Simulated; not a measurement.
All-electron atom: Es86+ in [Ne] 3s2 3p1 (the NIST ground configuration).

All-electron calculation, Dirac Kohn-Sham, PBE, spin-unpolarised, spherical densities, point nucleus; open shells are shared between the two j in proportion to 2j + 1. Program: a radial shooting solver on a logarithmic mesh with Libxc functionals.

Energy parts (eV):
| part | energy |
|---|---|
| total | -632034.50 |
| kinetic | 874811.92 |
| electron-nucleus | -1542535.35 |
| Hartree | 42004.52 |
| exchange-correlation | -6315.58 |

Orbitals (lengths in bohr, moments of r in powers of bohr; <r^-3> diverges for s and p1/2):
orbital      occ.  eigenvalue (eV)  <r^-3>  small-component weight
1s1/2           2        -147962.7       -                1.52e-01
2s1/2           2        -35248.24       -                3.71e-02
2p1/2           2        -34463.67       -                3.71e-02
2p3/2           4        -28763.12   47730                3.06e-02
3s1/2           2        -14260.99       -                1.47e-02
3p1/2    0.333333        -13984.08       -                1.46e-02
3p3/2    0.666667        -12407.38   14700                1.28e-02

The highest occupied level is 3p3/2 at -12407.4 eV. The density falls to 0.001 e/bohr^3 at r = 0.39 bohr. For comparison, the ionisation energy in NIST's Atomic Spectra Database is 14030 eV (theoretical). In exact Kohn-Sham theory the highest level is minus the ionisation energy, but local and semilocal functionals leave it too shallow, through self-interaction and a potential that decays too fast; potentials with the right tail come closer. Summed over all electrons, <r^2> = 0.07576 bohr^2, which gives a Langevin (diamagnetic) susceptibility term of -0.06 x 10^-6 cm^3/mol.

Beside tabulated values, note that spin-unpolarised runs miss the spin-polarisation part of the exchange energy of open shells.

The run behind this took 0.06 s (wall time) on one thread (processor not recorded).
